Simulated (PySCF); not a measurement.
**Telling isomers of C$_{6}$H$_{12}$O apart by NMR**

[PySCF 2.14.0 with density-fitted response routines: geometry from GFN2-xTB; shielding tensors at PBE0/pcSseg-1 (GIAO); isolated molecule; a single conformation; rapidly exchanging positions averaged; relativity neglected]

Shifts are taken against calculated references (same method and geometry level): TMS for 1H (31.72 ppm), 13C (186.93 ppm). Where no couplings were computed, multiplicities follow the n + 1 count of equivalent neighbours, and m marks all less simple cases (inequivalent or close neighbours, rings, F or P nearby). Shifts are as computed. Against solution values, carbons near 30 ppm lie about +3 ppm off and those near 130 ppm about +5 ppm. Of 1211 compounds with measured shifts, 218 miss one by over three times the rms of a fit or turn the order of signals round; such compounds aren't used in these exercises.

(1) Tabulate the signals of `CC1CCOCC1`, `C[C@H]1CCCOC1` and their relative energies.

(2) What is the quickest way to tell CC1CCOCC1 from C[C@H]1CCCOC1?

Answers

(1) 
```tsv
SMILES	carbon types	δC	δH	E rel. (kcal/mol)
CC1CCOCC1	1×CH 4×CH2 1×CH3	71.9, 38.7, 34.3, 25.3	4.16 (m, 2H), 3.43 (m, 2H), 1.29 (m, 2H), 1.25 (m, 1H), 1.12 (m, 2H), 0.99 (d, 3H)	0.0
C[C@H]1CCCOC1	1×CH 4×CH2 1×CH3	78.8, 71.7, 36.2, 35.2, 30.7, 19.7	4.10 (m, 1H), 4.03 (m, 1H), 3.32 (m, 1H), 2.95 (m, 1H), 1.79 (m, 1H), 1.65 (m, 1H), 1.44 (m, 1H), 1.34 (m, 1H), 0.90 (m, 1H), 0.78 (d, 3H)	0.2
```

Energies are electronic energies at PBE0/pcSseg-1 on these geometries, without zero-point or thermal terms, each for the one conformer computed, which needn't be the lowest.

(2) Count the carbon signals: 4 against 6. The first has a methyl carbon (CH3) at 25.3 ppm, the second an sp3 CH2 in a ring at 30.7 ppm. Their most deshielded carbons lie at 71.9 and 78.8 ppm.

Run times: of two timed runs behind this (PBE0/pcSseg-1 NMR shielding; inputs of 19 atoms), the shorter needed 33 s of wall time and the longer 93 s, on one thread (processor not recorded).
